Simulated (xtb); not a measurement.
xtb was given this input:
```
$ xtb mol.xyz --gfn 2 --opt vtight --json

# file mol.xyz
6

F     -1.53065399    -1.09585398     0.47888585
B     -0.89130735    -0.05719106    -0.08046703
F     -1.56961776     0.85089617    -0.60174994
B      0.83275156     0.04908230     0.02171437
F      1.61256319    -0.85530411    -0.47002784
F      1.51403568     1.00862450     0.67410542
```

Task: What does this run give for the total energy at the end of the optimisation, HOMO-LUMO gap, dipole moment?

Result: 
```json
{
  "total_energy_at_the_end_of_the_optimisation": "-21.5693 Eh",
  "HOMO-LUMO gap": "5.08 eV",
  "dipole_moment": "0.00 D"
}
```
